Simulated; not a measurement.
All-electron atom: Tc+ in [Ar] 3d10 4s2 4p5.75 4d5 5s1 5d0.25 (fractional occupations, a model configuration). Method: Dirac Kohn-Sham, PBEsol, spin-unpolarised, spherical densities, finite nucleus; open shells are shared between the two j in proportion to 2j + 1; Fermi nuclear charge, rms radius 4.4112 fm; computed with a radial shooting solver on a logarithmic mesh with Libxc functionals.

Spin-orbit splittings of the eigenvalues, e(l+1/2) - e(l-1/2), with zeta = 2 splitting/(2l+1) and mean radii in bohr:

| shell | occ. | splitting (eV) | zeta (eV) | <r> j=l-1/2 | <r> j=l+1/2 |
|---|---|---|---|---|---|
| 2p | 6 | 118.1 | 78.77 | 0.1271 | 0.1318 |
| 3p | 6 | 19.76 | 13.18 | 0.4092 | 0.4198 |
| 3d | 10 | 3.801 | 1.520 | 0.3971 | 0.4005 |
| 4p | 5.75 | 2.984 | 1.990 | 1.148 | 1.178 |
| 4d | 5 | 0.3093 | 0.1237 | 1.622 | 1.639 |
| 5d | 0.25 | 0.01489 | 0.005958 | 6.871 | 6.910 |

Run time: the run behind this took 0.13 s on one thread (processor not recorded).
